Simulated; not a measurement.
# C3H5F3O: which of these isomers lies lowest?

3 of its isomers, all singlets with charge 0: A = `CCOC(F)(F)F`; B = `OC(CF)C(F)F`; C = `COC(F)C(F)F`.

Shapes, held fixed at every level: PBE0-D4/def2-TZVP. Flexible molecules stand in one conformer, not always the lowest. Programs: an electronic-structure code.

A:

```xyz
12

C    -0.0616   -1.8080    0.0580
C     0.0808   -0.4022   -0.4558
O    -0.1139    0.4836    0.6582
C    -0.0130    1.7862    0.3963
F     1.1961    2.1299   -0.0762
F    -0.9062    2.2049   -0.5147
F    -0.2227    2.4574    1.5175
H     0.0793   -2.5138   -0.7628
H    -1.0536   -1.9669    0.4838
H     0.6843   -2.0178    0.8262
H    -0.6677   -0.1788   -1.2206
H     1.0752   -0.2297   -0.8760
```

B:

```xyz
12

O    -1.4331    0.5708    0.5406
C    -0.3365    0.1968   -0.2504
C     0.0436   -1.2498   -0.0333
F    -1.0429   -2.0279   -0.4079
C     0.7963    1.1403    0.0997
F     1.2996    0.8658    1.3264
F     1.8037    0.9828   -0.7966
H    -2.1249   -0.0851    0.4110
H    -0.5493    0.3467   -1.3191
H     0.2488   -1.4451    1.0208
H     0.9011   -1.5350   -0.6466
H     0.4706    2.1843    0.0894
```

C:

```xyz
12

C    -1.2442   -0.7583    1.2209
O    -0.0897   -0.0342    0.8373
C     0.0743    0.0795   -0.5085
F    -0.8926    0.8796   -1.0675
C     1.4408    0.7015   -0.7592
F     1.6936    0.6857   -2.0876
F     1.4639    1.9793   -0.3415
H    -1.2488   -1.7530    0.7596
H    -1.2032   -0.8626    2.3034
H    -2.1545   -0.2238    0.9399
H     0.0105   -0.8919   -1.0224
H     2.2267    0.1430   -0.2405
```

Electronic energies in kJ/mol, without zero-point or thermal terms.

Q: Which isomer should be the most stable, and roughly by how much?

A: A < B < C in rising energy, over a span of 86 kJ/mol, by CCSD(T)/CBS estimate. All levels agree on that. The B − A difference spans +58.8 to +84.2 kJ/mol over the levels. The CBS estimate extrapolates MP2 from def2-TZVPP and def2-QZVPP and adds CCSD(T) − MP2 in the triple-zeta set, cores frozen.

| level | kind | B − A | C − A |
| --- | --- | --- | --- |
| HF/def2-TZVPP | Hartree–Fock | +76.7 | +91.9 |
| r2SCAN-D4/def2-TZVPP | meta-GGA | +74.2 | +93.4 |
| B3LYP-D4/def2-TZVPP | global hybrid | +61.2 | +80.6 |
| PBE0-D4/def2-TZVPP | global hybrid | +68.1 | +90.5 |
| wB97M-V/def2-TZVPP | range-separated hybrid | +66.6 | +89.9 |
| CCSD/def2-SVP | coupled cluster or CI | +84.2 | +103.8 |
| CCSD(T)/CBS estimate | coupled cluster or CI | +58.8 | +85.7 |

Cost: 21 of the runs behind this (inputs of 12 atoms) needed 1.6 s to 5.7 min of wall time each (median 4.9 s), on 2 to 8 threads of Arm Neoverse V2 or Intel Xeon Platinum 8581C (where recorded), plus one NVIDIA H100 GPU for 7 of the runs. Of these: PBE0-D4/def2-TZVPP single point (3 runs), 1.6 to 4.6 s each on 2 to 8 threads, plus one NVIDIA H100 GPU for one of the runs; CCSD(T)/def2-TZVPP single point (3 runs), 8.5 s to 5.7 min each on 2 to 8 threads, plus one NVIDIA H100 GPU for one of the runs. Launch command of the longest: `dft run in.yaml --threads 8 --pin off --events-out ev --progress --plain --max-ram 18278MiB`. The times give a sense of scale, and aren't a controlled comparison. Some hosts and some GPUs were shared, so the times are rough. The program was a development build.
